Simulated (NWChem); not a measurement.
```tsv
	SMILES	formula	geometry optimised at
A	[F][SnH2][F]	SnH2F2	PBE0/def2-SVP
B	[NH2][Cd][NH2]	CdN2H4	PBE-D3(BJ)/def2-SVP
C	[SiH3][InH][SiH3]	InSi2H7	PBE0/def2-SVP
D	[BeH][GeH3]	BeGeH4	PBE0/def2-SVP
```

Problem. Rank by lowest singlet excitation energy, lowest first, as NWChem gives it at B3LYP/def2-SVP, TDA; def2 core potentials past Kr. Flexible species stand in one conformer each, which need not be the lowest.

Solution. C (3.42 eV), B (4.67 eV), D (5.08 eV), A (7.37 eV)
